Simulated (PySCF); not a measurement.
Computed with B3LYP-D3(BJ)/def2-TZVP // B3LYP-D3(BJ)/def2-SVP (PySCF 2.14.0). Gas-phase values, no solvent. One relaxed conformer stands for a flexible species; it need not be the lowest. B3LYP has the VWN-RPA correlation part, as in Gaussian. Excitations are Tamm–Dancoff values on a coarser integration grid. The basis has no diffuse functions, so Rydberg states are missing or too high.

Reference species (SMILES): `Bc1ccoc1F` (neutral, multiplicity 1).

| Quantity | Value |
|---|---|
| brightest of the four lowest singlets (TDA) | 6.15 eV |
| LUMO | -1.94 eV |
| S1 excitation (TDA) | 4.60 eV |

After one change: the brightest of the four lowest singlets (TDA) falls by 0.21 eV; the LUMO falls by 0.19 eV; the S1 excitation (TDA) decreases by 0.27 eV.

### Question
Which change was made? The new species is one of these.
(A) `Bc1ccc(F)o1`
(B) `Bc1cc(F)co1`
(C) `Bc1cocc1F`
(D) `Bc1occc1F`

### Answer
C, `Bc1cocc1F`
